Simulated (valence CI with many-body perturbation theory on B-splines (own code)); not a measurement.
# A CI+MBPT run for Cn X

Method: configuration interaction combined with many-body perturbation theory (CI+MBPT): three valence electrons over a frozen Dirac-Fock core [Rn] 5f14, a basis of 7 s, 7 p, 8 d, 6 f, 4 g, 1 h functions for each j, with the one-electron correlation potential Σ1 (screened to all orders), the two-electron term Σ2, the three-electron term Σ3, Breit, model QED; selected single and double excitations, second order for the rest, scaled by the run's own slope (own B-spline code, finite nucleus).

Command, and the settings that its task file holds:

```sh
python run_cv.py task.json out
```

```
atom Cn  Z=112  mass_number=285  rms_radius_fm=6.0716
core [Rn] 5f14
valence 6d3
avg = 1
basis = M
beyond = 1
breit = 1
cap = 32000
capref = 2200
cscale = 1
de = 0.0
dress = 0
eps = 2e-08
extrap = 1
h = 0.27
hh = 1
l2 = 3
lcore = 6
maxit = 60
n2 = 5
natural = 1
nlev = 190
nno = [4, 4, 5, 4, 3, 1]
nroot = 40
nsp = [3, 3, 3, 2, 1, 0]
pt2 = 1
qed = 1
rpa = 1
s1 = 1
s2 = 1
s3 = 1
screen = 1
tol = 2e-05
whole = 1
```

It took 110 s on 1 thread of Intel(R) Xeon(R) Processor @ 2.30GHz, with other jobs on the host.

Log. The first blocks belong to the next ion, which gives the ionisation energy. Fields: 2J, parity (1 odd), roots, reference size, generating configurations, candidates as configurations/state functions, variational space P, stored matrix elements, Davidson steps; e2 is the range of second-order energies in hartree. The first line gives the box (bohr), its intervals, the orbitals and the steps of their self-consistent field. Window is the range of levels sought, series limit the energy at which the first omitted orbital would enter, core excitation an estimate of the first excitation out of the core, left out the lowest levels not solved, and shifts from estimates the range by which levels moved from their first estimate, all in cm⁻¹.

```
rmax 12.5 intervals 62 orbitals 59 references ['6d3', '6d2 7s', '6d 7s2', '6d2 7p', '6d2 6f'] scf 6 t 2.0
2J=4 par=0 roots 2 ref 48 generators 6 cand 634/634 P 539/539 nnz 0 it 0
2J=4 par=0 roots 2 ref 48 generators 9 cand 143/143 P 635/635 nnz 0 it 0
   second order: generators 20 cand 47/47 e2 -0.00000 -0.00000
reference levels 1454, estimated 592, window 514603 1/cm; series limit 755314, core excitation 391978
2J=3 par=0 roots 15 ref 149 generators 22 cand 4911/10688 P 2867/6399 nnz 5.3e+06 it 5
2J=3 par=0 roots 15 ref 149 generators 69 cand 8813/20269 P 4272/9588 nnz 1e+07 it 8
   second order: generators 150 cand 10552/24782 e2 -0.00002 -0.00000
2J=5 par=0 roots 13 ref 170 generators 18 cand 4957/12697 P 2546/6798 nnz 6.4e+06 it 5
2J=5 par=0 roots 13 ref 170 generators 60 cand 8843/24497 P 3929/10423 nnz 1.3e+07 it 7
   second order: generators 143 cand 11162/31088 e2 -0.00004 -0.00000
2J=7 par=0 roots 9 ref 144 generators 13 cand 5703/16133 P 2266/6400 nnz 6e+06 it 5
2J=7 par=0 roots 9 ref 144 generators 40 cand 7576/22539 P 3383/9486 nnz 1.2e+07 it 6
   second order: generators 114 cand 10959/32577 e2 -0.00003 -0.00001
2J=1 par=0 roots 8 ref 87 generators 15 cand 3539/5531 P 2797/4290 nnz 2.4e+06 it 4
2J=1 par=0 roots 8 ref 87 generators 50 cand 6547/10381 P 3631/5664 nnz 3.6e+06 it 5
   second order: generators 115 cand 8238/12864 e2 -0.00002 -0.00001
2J=9 par=0 roots 7 ref 106 generators 11 cand 4750/13005 P 2436/6380 nnz 6.1e+06 it 5
2J=9 par=0 roots 7 ref 106 generators 31 cand 6542/19178 P 2993/7884 nnz 8.5e+06 it 5
   second order: generators 82 cand 9181/26958 e2 -0.00003 -0.00001
2J=11 par=0 roots 2 ref 60 generators 5 cand 2654/6766 P 1792/4455 nnz 3.2e+06 it 4
2J=11 par=0 roots 2 ref 60 generators 13 cand 4335/11913 P 2270/5658 nnz 4.7e+06 it 4
   second order: generators 48 cand 7319/19915 e2 -0.00003 -0.00002
2J=5 par=1 roots 31 ref 153 generators 29 cand 7828/21609 P 2344/6486 nnz 5.6e+06 it 9
2J=5 par=1 roots 31 ref 153 generators 88 cand 9837/27237 P 5294/14588 nnz 2.3e+07 it 10
   second order: generators 200 cand 10836/29614 e2 -0.00002 -0.00000
2J=3 par=1 roots 29 ref 139 generators 29 cand 7200/16954 P 2730/6398 nnz 5.1e+06 it 8
2J=3 par=1 roots 29 ref 139 generators 88 cand 9994/23129 P 5188/12209 nnz 1.6e+07 it 11
   second order: generators 207 cand 10147/23382 e2 -0.00002 -0.00000
2J=1 par=1 roots 18 ref 80 generators 28 cand 5440/8627 P 3719/5866 nnz 3.9e+06 it 6
...
2J=11 par=1 roots 11 ref 56 generators 50 cand 7401/20674 P 3206/8438 nnz 9.9e+06 it 8
   second order: generators 98 cand 8472/23071 e2 -0.00002 -0.00001
2J=13 par=1 roots 6 ref 25 generators 12 cand 3476/8988 P 2045/4726 nnz 3.7e+06 it 5
2J=13 par=1 roots 6 ref 25 generators 37 cand 5486/14100 P 2450/5638 nnz 4.8e+06 it 6
   second order: generators 74 cand 6751/16797 e2 -0.00002 -0.00000
2J=15 par=1 roots 3 ref 9 generators 5 cand 1176/2755 P 1269/2644 nnz 1.4e+06 it 3
2J=15 par=1 roots 3 ref 9 generators 17 cand 3383/7934 P 1590/3332 nnz 2.1e+06 it 5
   second order: generators 47 cand 4142/9406 e2 -0.00001 -0.00001
left out: unestimated 740328, estimated 545994, shifts from estimates -10 to 9
operators 11.5
```

The Davidson iterations converged.

No measured levels were compared; by estimate terms of the open shell hold to 2 to 4 % of their energy, and close levels can change places. Excitations out of the core, of the other parity, are not computed and may begin above about 38.9 eV (a cautious bound); beyond it only levels of the ground parity were kept, without lifetimes. The start configuration was taken from a lighter ion of the sequence.

```yaml
Valence_energy: -16.92526 hartree
Ionisation_energy: 136.36 eV
Reference_configurations_for_the_orbitals: 6d3, 6d2 7s, 6d 7s2, 6d2 7p, 6d2 6f
Radial_orbitals: 59
Box_radius: 12.46 bohr
Largest_variational_space: 14588
Lowest_levels: (6d3/2^3) J=3/2 0.0, (6d3/2^2 6d5/2) J=5/2 [a] 31468, (6d3/2^2 6d5/2) J=3/2 37290, (6d3/2^2 6d5/2) J=7/2 40989, (6d3/2^2 6d5/2) J=1/2 41788, (6d3/2^2 6d5/2) J=9/2 42362, (6d3/2^2 6d5/2) J=5/2 [b] 61909, (6d3/2 6d5/2^2) J=7/2 [a] 72349, (6d3/2 6d5/2^2) J=9/2 76483, (6d3/2 6d5/2^2) J=3/2 [a] 80340, (6d3/2 6d5/2^2) J=1/2 81378, (6d3/2 6d5/2^2) J=11/2 86169, (6d3/2 6d5/2^2) J=5/2 [a] 86242, (6d3/2 6d5/2^2) J=5/2 [b] 91404 cm⁻¹
```

Levels are named by their leading jj configuration (3d3/2^4 stands for four electrons in 3d with j = 3/2), which in mixed levels can hold well under half, so a name can repeat and another be missing. Letters in brackets count levels of one name in rising energy.
